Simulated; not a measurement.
Values are calculated unless marked as measured or tabulated.
All-electron atom: Sg I in [Rn] 5f14 6d4 7s1 7p1 (not the ground configuration).

Level of theory: Dirac Kohn-Sham, PBE, spin-unpolarised, spherical densities, finite nucleus; open shells are shared between the two j in proportion to 2j + 1; Fermi nuclear charge, rms radius 5.97 fm (estimated from 0.836 A^(1/3) + 0.57 fm) (a radial shooting solver on a logarithmic mesh with Libxc functionals).

Energy parts (Ry):
| part | energy |
|---|---|
| total | -81490.7394 |
| kinetic | 109913.4353 |
| electron-nucleus | -219749.0305 |
| Hartree | 29602.3593 |
| exchange-correlation | -1257.5036 |

Orbitals (lengths in bohr, moments of r in powers of bohr):
1s1/2: occ. 2; eigenvalue (Ry) -12135.95; <r^4> 8.828e-08
2s1/2: occ. 2; eigenvalue (Ry) -2401.430; <r^4> 0.00001101
2p1/2: occ. 2; eigenvalue (Ry) -2333.016; <r^4> 5.923e-06
2p3/2: occ. 4; eigenvalue (Ry) -1747.180; <r^4> 0.00001509
3s1/2: occ. 2; eigenvalue (Ry) -632.8215; <r^4> 0.0003930
3p1/2: occ. 2; eigenvalue (Ry) -600.0832; <r^4> 0.0003217
3p3/2: occ. 4; eigenvalue (Ry) -460.2428; <r^4> 0.0006321
3d3/2: occ. 4; eigenvalue (Ry) -408.9218; <r^4> 0.0003853
3d5/2: occ. 6; eigenvalue (Ry) -383.4286; <r^4> 0.0004606
4s1/2: occ. 2; eigenvalue (Ry) -174.5904; <r^4> 0.007492
4p1/2: occ. 2; eigenvalue (Ry) -158.9234; <r^4> 0.007322
4p3/2: occ. 4; eigenvalue (Ry) -119.9871; <r^4> 0.01318
4d3/2: occ. 4; eigenvalue (Ry) -95.45789; <r^4> 0.01279
4d5/2: occ. 6; eigenvalue (Ry) -88.82076; <r^4> 0.01483
4f5/2: occ. 6; eigenvalue (Ry) -56.52847; <r^4> 0.01285
4f7/2: occ. 8; eigenvalue (Ry) -54.62404; <r^4> 0.01377
5s1/2: occ. 2; eigenvalue (Ry) -42.38228; <r^4> 0.1150
5p1/2: occ. 2; eigenvalue (Ry) -35.63400; <r^4> 0.1288
5p3/2: occ. 4; eigenvalue (Ry) -25.02483; <r^4> 0.2343
5d3/2: occ. 4; eigenvalue (Ry) -15.17576; <r^4> 0.3349
5d5/2: occ. 6; eigenvalue (Ry) -13.63399; <r^4> 0.3954
6s1/2: occ. 2; eigenvalue (Ry) -6.73625; <r^4> 2.458
6p1/2: occ. 2; eigenvalue (Ry) -4.55035; <r^4> 3.633
6p3/2: occ. 4; eigenvalue (Ry) -2.70937; <r^4> 8.296
5f5/2: occ. 6; eigenvalue (Ry) -2.43530; <r^4> 1.386
5f7/2: occ. 8; eigenvalue (Ry) -2.16345; <r^4> 1.580
7s1/2: occ. 1; eigenvalue (Ry) -0.59811; <r^4> 149.1
6d3/2: occ. 1.6; eigenvalue (Ry) -0.45322; <r^4> 60.29
6d5/2: occ. 2.4; eigenvalue (Ry) -0.34631; <r^4> 90.82
7p1/2: occ. 0.333333; eigenvalue (Ry) -0.24140; <r^4> 506.1
7p3/2: occ. 0.666667; eigenvalue (Ry) -0.12702; <r^4> 1621

The highest occupied level is 7p3/2 at -1.728 eV. Summed over all electrons, <r^2> = 99.54 bohr^2, which gives a Langevin (diamagnetic) susceptibility term of -78.8 x 10^-6 cm^3/mol. The density falls to 0.001 e/bohr^3 at r = 5.05 bohr.

Time and hardware: the run behind this took 0.22 s of wall time on one thread (processor not recorded).
